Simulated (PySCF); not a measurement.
## Two-component Hartree-Fock for Lr(3+) (lawrencium, charge +3)

Start: [Rn] 5f14. Calculated with PySCF 2.14 in dyall-v2z (26s23p17d12f, 264 functions): generalised Hartree-Fock with the X2C-1e Hamiltonian and a Gaussian nucleus; one run each with spin-orbit coupling (SO) switched off, then screened by Boettger's factors.

```
spinor shell  electrons  ε, spin-free (eV)  ε, screened SO (eV)  weight of nominal j (screened SO)  rms radius, screened SO (bohr)
       1s1/2          2          -154087.6            -153917.7                              1.000                          0.0127
       2s1/2          2           -30361.5             -30306.8                              1.000                          0.0517
       2p1/2          2           -24166.3             -29328.3                              1.000                          0.0427
       2p3/2          4           -24166.3             -22510.8                              1.000                          0.0538
       3s1/2          2            -8050.7              -8032.8                              1.000                           0.133
       3p1/2          2            -6358.8              -7583.1                              1.000                           0.125
       3p3/2          4            -6358.8              -5951.0                              1.000                           0.147
       3d3/2          4            -5088.3              -5267.5                              1.000                           0.127
       3d5/2          6            -5088.3              -4959.0                              1.000                           0.132
       4s1/2          2            -2250.8              -2244.9                              1.000                           0.283
       4p1/2          2            -1694.0              -2033.2                              1.000                           0.280
       4p3/2          4            -1694.0              -1579.0                              1.000                           0.321
       4d3/2          4            -1203.3              -1249.9                              1.000                           0.316
       4d5/2          6            -1203.3              -1168.7                              1.000                           0.327
       4f5/2          6            -722.76              -732.96                              1.000                           0.309
       4f7/2          8            -722.76              -710.37                              1.000                           0.314
       5s1/2          2            -564.74              -563.09                              1.000                           0.571
       5p1/2          2            -383.11              -472.25                              1.000                           0.589
       5p3/2          4            -383.11              -352.85                              1.000                           0.673
       5d3/2          4            -208.40              -218.91                              1.000                           0.737
       5d5/2          6            -208.40              -200.42                              1.000                           0.767
       6s1/2          2            -109.04              -108.89                              1.000                            1.26
       6p1/2          2            -62.549              -78.447                              1.000                            1.38
       5f5/2          6            -46.721              -48.049                              1.000                            1.05
       5f7/2          8            -46.721              -45.008                              1.000                            1.08
```

(1) Where does 6p3/2 lie, and what is the 6p spin-orbit splitting (screened SO)?

| quantity | spin-free | screened SO |
| --- | --- | --- |
| E (hartree) | -37485.07490 | -37678.49252 |
| M_J | 0 | 0 |
| ⟨J²⟩ | 0.000 | 0.000 |
| ⟨L²⟩ | 0.000 | 0.742 |
| ⟨S²⟩ | 0.000 | 0.742 |

Breit and QED terms are absent; they matter most for the inner s and p1/2 levels.

Densities and radii are taken from the X2C orbitals without a picture-change correction, which distorts them close to the nucleus.

Without spin-orbit coupling the j labels of p, d and f shells carry no meaning; the spin-free column gives the mean over the occupied spinors of each nl shell.

Answers

(1) At -57.602 eV, 20.845 eV above 6p1/2.

Cost: of two timed runs behind this, the shorter took 34 s of wall time and the longer 63 s, on 8 threads of Arm Neoverse V2. The hosts were shared with other jobs. Work shared with other runs, such as the integrals, isn't counted.
